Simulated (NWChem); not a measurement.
```json
[
 {"": "A", "SMILES": "[SiH3]P([SiH3])[SiH3]", "formula": "Si3PH9", "geometry optimised at": "PBE0/def2-SVP"},
 {"": "B", "SMILES": "[O]=[Ca]", "formula": "CaO", "geometry optimised at": "PBE-D3(BJ)/def2-SVP"},
 {"": "C", "SMILES": "C[Si@@H](N)[SiH3]", "formula": "CH9NSi2", "geometry optimised at": "PBE-D3(BJ)/def2-SVP"},
 {"": "D", "SMILES": "[Si]=S", "formula": "SiS, singlet", "geometry optimised at": "PBE0-D3(BJ)/def2-TZVP"}
]
```

### Question
Rank by static isotropic polarisability, lowest first, as NWChem gives it at B3LYP/6-31+G*. Flexible species stand in one conformer each, which need not be the lowest.

### Answer
D (42.4 bohr³), B (72.0 bohr³), C (77.2 bohr³), A (106.6 bohr³)
